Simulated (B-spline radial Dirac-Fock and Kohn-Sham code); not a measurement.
X-ray scattering factor of Pu⁶³⁺

System: Pu⁶³⁺, configuration 1s2 2s2 2p6 3s2 3p6 3d10 4s2 4p1.

Level of theory: relativistic Hartree-Fock (Dirac-Fock) wave functions, averaged over the configuration; a B-spline atomic structure program. f₀ is the Fourier transform of the spherical electron density, S the Waller-Hartree incoherent function, and s = sin θ/λ. The electron scattering factor follows from the Mott-Bethe formula f_e = 0.023934 Å⁻¹·(Z − f₀)/s².

```csv
s (Å⁻¹),f₀,S,f_e (Å)
0,31.000,0.000,–
0.05,30.987,0.014,603.257
0.1,30.950,0.055,150.904
0.15,30.888,0.124,67.135
0.2,30.801,0.219,37.815
0.25,30.690,0.339,24.244
0.3,30.555,0.484,16.872
0.35,30.397,0.652,12.427
0.4,30.217,0.841,9.541
0.45,30.015,1.051,7.563
0.5,29.793,1.279,6.147
0.6,29.290,1.781,4.302
0.7,28.716,2.334,3.189
0.8,28.080,2.924,2.465
0.9,27.392,3.536,1.968
1,26.661,4.160,1.612
1.1,25.897,4.786,1.347
1.2,25.108,5.409,1.145
1.4,23.490,6.624,0.861
1.6,21.868,7.789,0.674
1.8,20.284,8.904,0.545
2,18.770,9.971,0.450
2.5,15.384,12.440,0.301
3,12.599,14.608,0.216
3.5,10.371,16.490,0.163
4,8.643,18.143,0.128
5,6.427,20.905,0.084
6,5.298,23.013,0.059
```

f₀ starts at the number of electrons, 31, and has fallen to half at s ≈ 2.48 Å⁻¹. The sum of ⟨r²⟩ over the electrons is 0.6803 bohr². For an ion f_e diverges as s goes to zero, because of the net charge.

Values without a named source are computed, but for edge energies of neutral atoms, which are taken from tables.
